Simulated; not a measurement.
The gradient vanishes at this geometry of [W(O)F4]+.

```xyz
6

W     -0.0689     0.0271     0.0390
O      1.3942    -0.7452     0.8870
F     -1.0960     0.6577    -1.3127
F     -0.0563     1.5262     0.9949
F      1.0968    -0.3521    -1.2935
F     -1.2698    -1.1136     0.6852
```
Charge +1, spin multiplicity 2.

Question: A frequency calculation with PBE0/def2-TZVP with def2 ECPs, unrestricted as run follows. What does it show?

Answer: First-order saddle, 102i cm⁻¹. Modes (cm⁻¹): 102i, 170, 205, 208, 246, 257 (the lowest ones). The lowest imaginary mode moves mainly O2, F5, F3. Stepping along it and relaxing lowers the energy by 9.36 kcal/mol: the bonds are kept (that point against this one: sorted bond angles differing by up to 39°), and the point group is then C2v (minimum). At the final point <S²> = 0.76. Spin–orbit coupling is left out, which matters for heavy atoms. The multiplicity was held at 2; other spin states were not compared, and one may lie lower.
